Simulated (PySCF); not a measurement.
Here is a job for PySCF.
```python
from pyscf import gto, scf, mp

mol = gto.M(
    atom='''
Cl   -0.80000000    1.48110000   -0.43510000
C     0.00290000    0.00110000    0.11580000
Cl   -0.90250000   -1.42970000   -0.40560000
Cl    1.66890000   -0.06370000   -0.48340000
H     0.03060000    0.01120000    1.20840000
''',
    basis='sto-3g',
    spin=2,
    verbose=4,
)

mf = scf.UHF(mol)
mf.kernel()

pt = mp.MP2(mf, frozen=16)
pt.kernel()
print('E(MP2) = %.10f' % pt.e_tot)
```

Q: What does this run give for the SCF-reference HOMO energy, total energy, SCF-reference dipole moment, number of basis functions, SCF-reference Mulliken (on the basis functions themselves) charges in atom order?

A: 
| Quantity | Value |
|---|---|
| SCF-reference HOMO energy | -2.89 eV |
| total energy | -1401.4345 Eh |
| SCF-reference dipole moment | 2.33 D |
| number of basis functions | 33 |
| SCF-reference Mulliken (on the basis functions themselves) charges in atom order | Cl1 -0.07, C2 0.04, Cl3 -0.07, Cl4 -0.07, H5 0.18 |

These values belong to a triplet of chloroform (`spin=2`) at a fixed geometry, which is an excited state: the ground state is a closed-shell singlet. The SCF solution isn't shown to be the lowest triplet either.
